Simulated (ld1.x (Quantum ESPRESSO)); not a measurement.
# gold: TM pseudisation with LDA (PZ), scalar-relativistic reference atom.

```json
{"Element": "Au (Z = 79)", "Generator": "ld1.x (Quantum ESPRESSO) 7.5", "Type": "norm-conserving Troullier–Martins (Kleinman–Bylander form)", "Functional": "LDA (PZ)", "Relativity": "scalar-relativistic", "Frozen core": "[Kr] 4d10 4f14", "Valence charge": "19", "Reference configuration": "5s2 5p6 5d10 6s1 6p0", "Partial waves": "5s (bound): rc 1.15 bohr; 5p (bound): rc 1.35 bohr; 5d (bound): rc 1.55 bohr", "Local potential": "the d channel", "Core correction": "Bessel-smoothed model core inside 0.75 bohr"}
```

Occupied shells without a wave of their own: 6s. They enter only through the test configuration that unscreens the potential, and ld1.x also counts them in the model core charge.

Question: Is a potential produced?

Answer: No. ld1.x (Quantum ESPRESSO) 7.5 stopped with "run_pseudo: Errors in PS-KS equation": the pseudo-atom solver did not find the valence states with the expected number of nodes, which is the usual sign of a ghost state. Before that it printed "Warning: n=2, l=0 expected 1 nodes, found 2".

The calculation behind this lasted 1.1 s of wall time on one thread (processor not recorded).
